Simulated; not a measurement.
The rhenium ion Re2+, configuration [Kr] 4d10 4f14 5s1.75 5p6 5d5.25 (fractional occupations, a model configuration). Calculated with a radial shooting solver on a logarithmic mesh with Libxc functionals: Dirac Kohn-Sham, PBE, spin-unpolarised, spherical densities, finite nucleus; open shells fill j = l - 1/2 first; Fermi nuclear charge, rms radius 5.3698 fm.

Unscreened Slater integrals over Kohn-Sham orbitals (cm^-1). Large and small components are both included.

integral,value
"F0(5d5/2,5d5/2)",110580
"F2(5d5/2,5d5/2)",56870
"F4(5d5/2,5d5/2)",37329
"F0(5d5/2,5d3/2)",112330
"F2(5d5/2,5d3/2)",57750
"G2(5d5/2,5d3/2)",57692
"G4(5d5/2,5d3/2)",37888
"F0(5d5/2,4f7/2)",144130
"F2(5d5/2,4f7/2)",32097
"F4(5d5/2,4f7/2)",14832
"G1(5d5/2,4f7/2)",11629
"G3(5d5/2,4f7/2)",10309
"G5(5d5/2,4f7/2)",8076.7
"F0(5d5/2,4f5/2)",144330
"F2(5d5/2,4f5/2)",31617
"F4(5d5/2,4f5/2)",14515
"G1(5d5/2,4f5/2)",11156
"G3(5d5/2,4f5/2)",9979.4
"G5(5d5/2,4f5/2)",7838.8
"F0(5d3/2,5d3/2)",114170
"F2(5d3/2,5d3/2)",58763
"F0(5d3/2,4f7/2)",148370
"F2(5d3/2,4f7/2)",34179
"G3(5d3/2,4f7/2)",11251
"G5(5d3/2,4f7/2)",8787.1
"F0(5d3/2,4f5/2)",148580
"F2(5d3/2,4f5/2)",33677
"G1(5d3/2,4f5/2)",12348
"G3(5d3/2,4f5/2)",10920
"F0(4f7/2,4f7/2)",346020
"F2(4f7/2,4f7/2)",168190
"F4(4f7/2,4f7/2)",106300
"F6(4f7/2,4f7/2)",76705
"F0(4f7/2,4f5/2)",348550
"F2(4f7/2,4f5/2)",169430
"F4(4f7/2,4f5/2)",107100
"G2(4f7/2,4f5/2)",168740
"G4(4f7/2,4f5/2)",106680
"G6(4f7/2,4f5/2)",76984
"F0(4f5/2,4f5/2)",351140
"F2(4f5/2,4f5/2)",170740
"F4(4f5/2,4f5/2)",107930

Run time: the run behind this needed 0.19 s (wall time) on one thread (processor not recorded).
